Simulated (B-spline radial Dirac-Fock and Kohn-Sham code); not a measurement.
**Magnetic form factor of the 4d shell of Pu⁵⁶⁺**

System: the Pu⁵⁶⁺ ion in the configuration 1s2 2s2 2p6 3s2 3p6 3d10 4s2 4p6 4d2.

Input of the calculation (task.json; shells as n, l, electrons):

```json
{"items": [{
  "Z": 94,
  "q": 56,
  "cfg": [[1, 0, 2], [2, 0, 2], [2, 1, 6], [3, 0, 2], [3, 1, 6], [3, 2, 10], [4, 0, 2], [4, 1, 6], [4, 2, 2]],
  "A": 244,
  "rrms": 5.8948,
  "do": ["scatter"],
  "s": [0.0, 0.05, 0.1, 0.15, 0.2, 0.25, 0.3, 0.35, 0.4, 0.45, 0.5, 0.6, 0.7, 0.8, 0.9, 1.0, 1.1, 1.2, 1.4, 1.6, 1.8, 2.0, 2.5, 3.0, 3.5, 4.0, 5.0, 6.0],
  "pz": [0, 0.1, 0.14, 0.19, 0.26, 0.36, 0.5, 0.69, 0.96, 1.3, 1.8, 2.5, 3.5, 4.8, 6.7, 9.2, 13.0, 18.0, 24.0, 34.0, 46.0],
  "hv_scatter": [2000, 5000, 8047.8, 10000, 17479.3, 20000, 30000, 1000000]
}]}
```

Launch: `python xray_run.py task.json out`

Calculated with a radial B-spline solver, using Dirac-Fock orbitals of the configuration average with a finite nucleus. ⟨j_K⟩ is the integral of the 4d radial density with the spherical Bessel function j_K(4πsr), s = sin θ/λ.

```
s (Å⁻¹)    ⟨j0⟩    ⟨j2⟩    ⟨j4⟩
      0  1.0000  0.0000  0.0000
   0.05  0.9982  0.0007  0.0000
    0.1  0.9927  0.0029  0.0000
   0.15  0.9835  0.0066  0.0000
    0.2  0.9709  0.0116  0.0000
   0.25  0.9548  0.0179  0.0001
    0.3  0.9355  0.0255  0.0002
   0.35  0.9132  0.0341  0.0004
    0.4  0.8879  0.0438  0.0007
   0.45  0.8601  0.0544  0.0011
    0.5  0.8298  0.0657  0.0017
    0.6  0.7633  0.0900  0.0034
    0.7  0.6905  0.1154  0.0060
    0.8  0.6140  0.1407  0.0097
    0.9  0.5361  0.1647  0.0146
      1  0.4589  0.1864  0.0207
    1.1  0.3845  0.2048  0.0280
    1.2  0.3146  0.2193  0.0365
    1.4  0.1932  0.2351  0.0560
    1.6  0.1013  0.2327  0.0770
```

Radial moments of the shell: ⟨r²⟩ = 0.1000, ⟨r⁴⟩ = 0.01455, ⟨r⁶⟩ = 0.002754 in powers of bohr.
